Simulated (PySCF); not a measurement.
A series of related molecules.

All values: CAM-B3LYP/def2-SVPD (PySCF) at PBE0-D3(BJ)/def2-SVP geometries, gas phase, one conformer each. Core orbitals are frozen in the response; Δα² is half the sum of the squared differences of the principal polarisabilities.

Question: Rank by polarisability anisotropy Δα, highest first.
A. `[CH3:1][C:2](=[O:3])[CH2:4][P@@:5]1(=[O:6])[CH2:7][C@H:8]1[CH3:9]` with C1–C2–C4–P5 -75°, C2–C4–P5–O6 67°
B. `[CH3:1][CH2:2][CH2:3][P@@:4]1(=[O:5])[CH2:6][C@H:7]1[CH3:8]` with C1–C2–C3–P4 63°, C2–C3–P4–O5 46°
C. `C[C@@H]1C[P@@H]1=O`
D. `[CH3:1][C@@H:2]1[CH2:3][P@@:4]1(=[O:5])[c:6]1[cH:7][cH:8][o:9][cH:10]1` with C3–P4–C6–C7 24°
E. `[CH3:1][C@@H:2]1[CH2:3][P@:4]1(=[O:5])[c:6]1[cH:7][cH:8][cH:9][o:10]1` with C3–P4–C6–C7 162°

Answer: D (7.20 Å³), E (6.71 Å³), A (3.96 Å³), B (3.08 Å³), C (2.03 Å³).

Question: Rank by mean static polarisability, lowest first.
A. `[C@H]1(C[P@@H]1=O)C`
B. `CC(=O)C[P@@]1(=O)C[C@H]1C`
C. `C[C@@H]1C[P@@]1(=O)c1ccoc1`

Answer: A (9.10 Å³), B (14.47 Å³), C (15.78 Å³).

All values together:

| SMILES | formula | μ (D) | HOMO (eV) | LUMO (eV) | α (Å³) | Δα (Å³) | electrons | α per electron (Å³) | ΔSCF removal energy (eV) |
| --- | --- | --- | --- | --- | --- | --- | --- | --- | --- |
| C[C@@H]1C[P@]1(=O)c1ccco1 | C7H9O2P | 4.31 | -8.10 | 0.26 | 15.94 | 6.71 | 82 | 0.194 | 8.73 |
| C[C@@H]1C[P@@]1(=O)c1ccoc1 | C7H9O2P | 4.50 | -8.21 | 0.64 | 15.78 | 7.20 | 82 | 0.192 | 8.85 |
| C[C@@H]1C[P@@H]1=O | C3H7OP | 4.29 | -8.58 | 1.07 | 9.10 | 2.03 | 48 | 0.190 | 9.43 |
| CC(=O)C[P@@]1(=O)C[C@H]1C | C6H11O2P | 2.88 | -8.61 | 0.20 | 14.47 | 3.96 | 78 | 0.186 | 9.29 |
| CCC[P@@]1(=O)C[C@H]1C | C6H13OP | 4.39 | -8.25 | 1.06 | 14.27 | 3.08 | 72 | 0.198 | 8.93 |

Conformers: `[CH3:1][C@@H:2]1[CH2:3][P@:4]1(=[O:5])[c:6]1[cH:7][cH:8][cH:9][o:10]1` with C3–P4–C6–C7 162°; `[CH3:1][C@@H:2]1[CH2:3][P@@:4]1(=[O:5])[c:6]1[cH:7][cH:8][o:9][cH:10]1` with C3–P4–C6–C7 24°; `[CH3:1][C:2](=[O:3])[CH2:4][P@@:5]1(=[O:6])[CH2:7][C@H:8]1[CH3:9]` with C1–C2–C4–P5 -75°, C2–C4–P5–O6 67°; `[CH3:1][CH2:2][CH2:3][P@@:4]1(=[O:5])[CH2:6][C@H:7]1[CH3:8]` with C1–C2–C3–P4 63°, C2–C3–P4–O5 46°.

By how much does the ΔSCF value exceed −ε(HOMO) over the species that have both?

By 0.64 to 0.85 eV, 0.70 eV on average, over 5 species.

Time and hardware: 5 timed runs behind this (TDDFT CAM-B3LYP/def2-SVPD; inputs of 12 to 21 atoms) needed 99 s to 18 min of wall time each (median 6 min), on one thread of various Arm Neoverse and Intel Xeon processors. The hosts were shared with other jobs, which can slow a run.
